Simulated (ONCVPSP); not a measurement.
**Pseudopotential generation for uranium: ONCV, LDA (Perdew-Wang 92), scalar-relativistic.**

ONCVPSP 4.0.1 input, shortened (lines: element, Z, core and valence counts, functional; n l f; lmax; l rc ep ncon nbas qcut; lloc lpopt rc5 dvloc0; l nproj debl; icmod fcfact rcfact), LDA (Perdew-Wang 92), scalar-relativistic:

```
  U 92.00   13    5  -001012      upf
    1    0    2.00
    2    0    2.00
    2    1    6.00
    3    0    2.00
    3    1    6.00
    3    2   10.00
    4    0    2.00
    4    1    6.00
    4    2   10.00
    4    3   14.00
    5    0    2.00
    5    1    6.00
    5    2   10.00
    5    3    2.50
    6    0    2.00
    6    1    6.00
    6    2    1.50
    7    0    2.00
    3
    0    1.95    0.00    3    7    5.30
    1    1.70    0.00    4    8    4.00
    2    3.05    0.00    3    7    3.60
    3    1.90    0.00    4    9   10.10
    4    5    1.25    0.00
    0    3    2.30
    1    2    2.00
    2    2    2.20
    3    2    1.20
    0    0.00    0.00
```

All-electron outer shells of the reference configuration (LDA (PZ), scalar-relativistic, ld1.x):

```csv
shell,level (eV),outermost node (bohr),outermost maximum (bohr)
5d,-101.09,0.43,0.80
6s,-49.47,0.78,1.34
6p,-24.40,0.88,1.59
5f,-4.96,0.44,1.05
7s,-4.59,1.74,3.42
6d,-2.86,1.07,2.35
```

Calculated quality:

- Cutoffs needed: 56 Ha and 70 Ha (the cutoffs (Ha) at which the residual kinetic energy of the hardest occupied pseudo-wave falls to 1 and 0.1 mHa per electron)
- Ghost test: ghosts flagged at negative energy: s at -105.4 eV; GHOST(+) flagged for p at 29.9 eV, d at 87.3 eV; a true bound ghost makes a file unfit for plane-wave use
- Largest excitation error: -72 meV (all-electron minus pseudo) for 5f4 6s2 6p6 6d0 7s2, out of 4 test configurations

Generation and tests took about 6.8 s on one core of a shared server CPU.
